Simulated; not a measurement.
Values are calculated unless marked as measured or tabulated.
Np LXVII, configuration [Ar] 3d9.

Code: a radial shooting solver on a logarithmic mesh with Libxc functionals. Model: scalar-relativistic Kohn-Sham, PBE, spin-polarised, spherical densities, finite nucleus; open shells are filled with parallel spins first (spin-orbit coupling, left out, can overturn this in heavy ions); Fermi nuclear charge, rms radius 5.7436 fm.

Energy parts (hartree):
total: -24667.3874
kinetic: 29717.9327
electron-nucleus: -57558.3487
Hartree: 3484.5165
exchange-correlation: -311.4879

Orbitals (lengths in bohr, moments of r in powers of bohr; r(90%) holds 90 % of the orbital's charge):
[
 {"orbital": "1s up", "occ.": "1", "eigenvalue (hartree)": "-4537.479", "<r^4>": "1.849e-07", "r(90%)": "0.0249", "<r>": "0.01344", "<1/r>": "125.0"},
 {"orbital": "1s down", "occ.": "1", "eigenvalue (hartree)": "-4537.476", "<r^4>": "1.849e-07", "r(90%)": "0.0249", "<r>": "0.01344", "<1/r>": "125.0"},
 {"orbital": "2s up", "occ.": "1", "eigenvalue (hartree)": "-981.1211", "<r^4>": "0.00002484", "r(90%)": "0.0879", "<r>": "0.05625", "<1/r>": "29.56"},
 {"orbital": "2s down", "occ.": "1", "eigenvalue (hartree)": "-980.9319", "<r^4>": "0.00002483", "r(90%)": "0.0879", "<r>": "0.05624", "<1/r>": "29.57"},
 {"orbital": "2p up", "occ.": "3", "eigenvalue (hartree)": "-840.3683", "<r^4>": "0.00002269", "r(90%)": "0.0858", "<r>": "0.05249", "<1/r>": "24.56"},
 {"orbital": "2p down", "occ.": "3", "eigenvalue (hartree)": "-840.2052", "<r^4>": "0.00002267", "r(90%)": "0.0858", "<r>": "0.05248", "<1/r>": "24.57"},
 {"orbital": "3s up", "occ.": "1", "eigenvalue (hartree)": "-357.6337", "<r^4>": "0.0007935", "r(90%)": "0.208", "<r>": "0.1421", "<1/r>": "11.17"},
 {"orbital": "3s down", "occ.": "1", "eigenvalue (hartree)": "-357.3981", "<r^4>": "0.0007943", "r(90%)": "0.208", "<r>": "0.1421", "<1/r>": "11.17"},
 {"orbital": "3p up", "occ.": "3", "eigenvalue (hartree)": "-317.9927", "<r^4>": "0.0009153", "r(90%)": "0.216", "<r>": "0.1452", "<1/r>": "9.781"},
 {"orbital": "3p down", "occ.": "3", "eigenvalue (hartree)": "-317.7649", "<r^4>": "0.0009165", "r(90%)": "0.216", "<r>": "0.1452", "<1/r>": "9.776"},
 {"orbital": "3d up", "occ.": "5", "eigenvalue (hartree)": "-286.3296", "<r^4>": "0.0006681", "r(90%)": "0.201", "<r>": "0.1310", "<1/r>": "9.064"},
 {"orbital": "3d down", "occ.": "4", "eigenvalue (hartree)": "-286.0461", "<r^4>": "0.0006695", "r(90%)": "0.201", "<r>": "0.1311", "<1/r>": "9.061"}
]

The highest occupied level is 3d down at -7783.7 eV. The electron density at the nucleus is 7.406e+06 e/bohr^3 (large components only). Summed over all electrons, <r^2> = 0.4002 bohr^2, which gives a Langevin (diamagnetic) susceptibility term of -0.317 x 10^-6 cm^3/mol. Spin moment in Bohr magnetons: 1. The spin density at the nucleus is -68.3 e/bohr^3 (1s -9.1, 2s -161.6, 3s 102.4). The density falls to 0.001 e/bohr^3 at r = 0.50 bohr. For comparison, the ionisation energy in NIST's Atomic Spectra Database is 7770 eV (theoretical). In exact Kohn-Sham theory the highest level is minus the ionisation energy; the functional's error, spin-orbit coupling or QED terms that a run lacks, the filling of open shells and the uncertainty of a tabulated value can all part the two.

Run time: the calculation behind this took 0.12 s of wall time on one thread (processor not recorded).
